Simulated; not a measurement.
Reaction (substitution at a C–O bond): `CO[Si]Br` + `N=CCO` → `COCC=N` + `O[Si]Br`

Calculated with an electronic-structure code (gas phase, PBE0-D4/def2-TZVP geometries, no zero-point term in ΔE). CCSD(T)/CBS adds triple-zeta CCSD(T) − MP2 to the extrapolated MP2 energy (def2 sets, frozen cores). DFT in def2-TZVPP. B3LYP here is the variant with VWN-RPA as its local correlation; programs differ in this. For Br outer-core shells are correlated without core-valence functions, which leaves a few kJ/mol of doubt a bond. Scalar relativity is left out up to krypton. One conformer a species, not always the lowest.

`CO[Si]Br`:

Z-matrix (Å, degrees):
```
C
O 1 1.412
H 1 1.091 2 108.7
H 1 1.091 2 108.8 3 118.5
H 1 1.092 2 111.1 3 -120.8
Si 2 1.621 1 138.1 3 121.4
Br 6 2.297 2 103.3 1 0.0
```

`N=CCO`:

```xyz
9

N     1.081    0.934    0.266
C     0.673   -0.250    0.111
C    -0.775   -0.478   -0.178
O    -1.493    0.711   -0.235
H     2.077    0.987    0.459
H     1.311   -1.139    0.172
H    -0.852   -1.031   -1.127
H    -1.179   -1.146    0.599
H    -0.842    1.412   -0.065
```

`COCC=N`:

```xyz
12

C    -0.430    0.800   -1.419
O    -0.504   -0.562   -1.077
C    -0.413   -0.779    0.303
C     0.961   -0.495    0.851
N     1.249    0.065    1.944
H    -0.521    0.867   -2.502
H     0.522    1.251   -1.113
H    -1.247    1.370   -0.955
H    -1.162   -0.188    0.854
H    -0.638   -1.840    0.460
H     1.784   -0.841    0.217
H     0.400    0.352    2.437
```

`O[Si]Br`:

```xyz
4

O     0.706   -0.449    0.735
Si    0.189    1.055    0.358
Br   -1.271    0.611   -1.349
H     0.376   -1.217    0.257
```

(1) Is it downhill or uphill in electronic energy at CCSD(T)/CBS, and by how much? (An estimate is asked.)

(2) What do these levels give: r2SCAN-D4, B3LYP-D4, r2SCAN, HF/def2-TZVPP, HF/def2-QZVPP, SCS-MP2/def2-QZVPP? (Best estimate.)

Largest T1 diagnostic among the species: 0.012.

## Answers

(1) The program gave: Uphill: ΔE = +0.11 eV.

(2) The program gave: r2SCAN-D4 0.14, B3LYP-D4 0.14, r2SCAN 0.14, HF/def2-TZVPP 0.07, HF/def2-QZVPP 0.07, SCS-MP2/def2-QZVPP 0.10 eV.

Wall times of runs on species here (4 to 12 atoms): PBE0-D4/def2-TZVPP single point (4 runs), 2.4 to 9.6 s each on 2 to 4 threads; B3LYP-D4/def2-TZVPP single point (4 runs), 3.3 to 11 s each on 2 to 4 threads; r2SCAN-D4/def2-TZVPP single point (4 runs), 4.4 to 16 s each on 2 to 4 threads; PBE0-D4/def2-TZVP relaxation (4 runs), 21 to 75 s each on 2 to 4 threads; CCSD(T)/def2-TZVPP single point (4 runs), 70 s to 2.8 min each on 2 to 4 threads; PBE0-D4/def2-TZVP vibrational analysis (3 runs), 1.7 to 2.8 min each on 2 threads. The processor was Arm Neoverse V1 (where recorded). Some hosts were shared, so the times are rough. The program was a development build.
